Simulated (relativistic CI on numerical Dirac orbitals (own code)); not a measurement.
Rg: q coefficients and field-shift factors

Method of calculation: Dirac-Coulomb-Breit CI, orbitals from a KLI potential per configuration, valence Slater integrals scaled by 0.85, P86 correlation energy added to each configuration, derivatives by finite differences, QED left out (own radial code, finite nucleus).

CI space (outside the closed core [Rn] 5f14): 6d10 7s, 6d9 7s2, 6d8 7s2 7p, 6d10 7p, 6d9 7s 7p, 6d8 7s 7p2, 6d10 7d, 6d8 7s2 7d. Levels of other configurations are missing.

With x = (α/α₀)² − 1 an excitation energy changes as ω = ω₀ + qx; K = 2q/ω₀ is the relative enhancement. Terms are leading LS components, so labels can repeat. The field-shift factor is F = δν/δ⟨r²⟩ for the transition from the lowest level.

Lowest level 6d9 7s2 2D_5/2.

```csv
Level,ω₀ (cm⁻¹),q (cm⁻¹),K,F (GHz/fm²)
6d9 7s2 2D_3/2,18707.5,10500,1.12,54.8
6d10 7s 2S_1/2,21048.1,121900,11.6,-828
6d8 7s2 7p 4D°_7/2,23934.9,-86650,-7.24,238
6d8 7s2 7p 2G°_9/2,27224.7,-85020,-6.25,244
6d8 7s2 7p 2D°_3/2,28562.3,-78270,-5.48,189
6d8 7s2 7p 2F°_5/2,30223.9,-75210,-4.98,181
6d9 7s 7p 4P°_5/2,39042.2,19350,0.991,-434
6d8 7s2 7p 2P°_1/2,40849.5,-70180,-3.44,161
6d8 7s2 7p 4D°_5/2,42327.9,-34040,-1.61,6.53
6d8 7s2 7p 4G°_7/2,42511.2,-30390,-1.43,-24.8
6d8 7s2 7p 4P°_3/2,44713.6,-14240,-0.637,-179
6d8 7s2 7p 4G°_7/2,45303.6,-18950,-0.837,-135
6d8 7s2 7p 4G°_11/2,45492.5,-40940,-1.8,186
6d8 7s2 7p 4F°_9/2,46871.1,-37060,-1.58,162
6d8 7s2 7p 2D°_5/2,47606.7,-26420,-1.11,56.1
6d8 7s2 7p 2F°_7/2,48067.4,-32040,-1.33,101
6d8 7s2 7p 4D°_3/2,49156.0,-50110,-2.04,138
6d9 7s 7p 4F°_5/2,49491.2,-3499,-0.141,-239
6d8 7s2 7p 2D°_5/2,50341.0,-26370,-1.05,64.2
6d8 7s2 7p 4P°_1/2,50397.4,-75650,-3,286
6d8 7s2 7p 2P°_3/2,50759.1,-12330,-0.486,-30.6
6d8 7s2 7p 2F°_7/2,51365.2,-32380,-1.26,132
6d8 7s2 7p 2P°_1/2,53451.8,-34550,-1.29,134
```

For a near-neutral ion this model can misplace configurations by up to about 10,000 cm⁻¹ (more where the count of f electrons changes) and terms by 10 to 25 % of their spread. Rates follow the energies as ν³ (E1, M1) or ν⁵ (E2), so they and the lifetimes can be off by large factors. The fine structure of a lone outer electron comes out too small, for d and f at times inverted, and misplaced configurations move strength between like terms.
